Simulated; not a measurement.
Excited configurations of Hs III: one electron is placed in a higher orbital outside [Rn] 5f14 6d4 7s1. The ground configuration is [Rn] 5f14 6d5 7s1. All-electron calculation, Dirac Kohn-Sham, PBEsol, spin-unpolarised, spherical densities, point nucleus; open shells fill j = l - 1/2 first. Program: a radial shooting solver on a logarithmic mesh with Libxc functionals. Excitation = E - E(ground); binding = E(ion) - E, where the ion is the core of charge +3; n* = 3/sqrt(2 binding) in atomic units, and the quantum defect is n - n*.

outer orbital,excitation (eV),binding (eV),quantum defect,eigenvalue (eV)
6f5/2,18.510,8.507,2.206,-6.486
7p1/2,5.439,21.578,4.618,-17.866
7d3/2,16.251,10.766,3.627,-8.838
7f5/2,21.330,5.687,2.360,-4.671

The Delta-SCF ionisation energy is 27.017 eV (NIST Atomic Spectra Database: 29.3 eV, semi-empirical). Self-interaction in the functional shifts the binding energies and quantum defects, so they are the method's values and not measured ones. Spin polarisation and multiplet splitting are left out, so open shells lie too high by an amount that depends on their filling.

Beside tabulated values, note that spin-unpolarised runs miss the spin-polarisation part of the exchange energy of open shells.

Time and hardware: 6 timed runs behind this needed 0.31 to 0.36 s of wall time each (median 0.34 s), on one thread (processor not recorded).
